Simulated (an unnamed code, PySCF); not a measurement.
This unnamed-code input computes a PBE0/def2-TZVPD energy:

Unnamed-code input:
```yaml
crystal:
  periodic: [false, false, false]
  atoms:
    - {symbol: C, position_ang: [-1.90075495, 0.29902125, 0.01157465]}
    - {symbol: C, position_ang: [-1.05964596, -0.55464905, 0.52081191]}
    - {symbol: C, position_ang: [0.39585359, -0.82121586, 0.53875355]}
    - {symbol: C, position_ang: [1.13716603, 0.16544316, -0.25245602]}
    - {symbol: N, position_ang: [1.67288936, 0.96265292, -0.88426463]}
    - {symbol: H, position_ang: [-2.96872122, 0.23020595, 0.18694617]}
    - {symbol: H, position_ang: [-1.55907494, 1.12373960, -0.61690052]}
    - {symbol: H, position_ang: [0.60685723, -1.81895025, 0.14297134]}
    - {symbol: H, position_ang: [0.77500114, -0.80516275, 1.56473087]}
basis:
  gaussian:
    orbitals: def2-TZVPD
hamiltonian:
  xc: {name: PBE0}
magnetization: {spin_polarized: true, initial_magnetization: 1}
output: {forces: true}
```

Q: Write an input for the same energy in PySCF and say what it gives.

A: 
```python
from pyscf import gto, scf, dft

mol = gto.M(
    atom='''
    C    -1.90075495    0.29902125    0.01157465
    C    -1.05964596   -0.55464905    0.52081191
    C     0.39585359   -0.82121586    0.53875355
    C     1.13716603    0.16544316   -0.25245602
    N     1.67288936    0.96265292   -0.88426463
    H    -2.96872122    0.23020595    0.18694617
    H    -1.55907494    1.12373960   -0.61690052
    H     0.60685723   -1.81895025    0.14297134
    H     0.77500114   -0.80516275    1.56473087
    ''',
    basis='def2-tzvpd',
    charge=0,
    spin=1,
    verbose=4,
)

mf = dft.UKS(mol, xc='pbe0').density_fit(auxbasis='def2-universal-jkfit')
mf.grids.level = 3
mf.conv_tol = 1e-9
mf.max_cycle = 100
mf.max_memory = 1500
mf.kernel()
if not mf.converged:
    mf = mf.newton()
    mf.kernel(mf.make_rdm1())
for _ in range(2):
    mo, _, stable, _ = mf.stability(return_status=True)
    if stable:
        break
    mf.kernel(mf.make_rdm1(mo, mf.mo_occ))
mf.analyze()
```
It gives -209.28343 Eh, and the unnamed code -209.28339 Eh, a difference of 0.04 mEh, from the treatment of integrals and grids.

It need not be the lowest isomer of its formula.
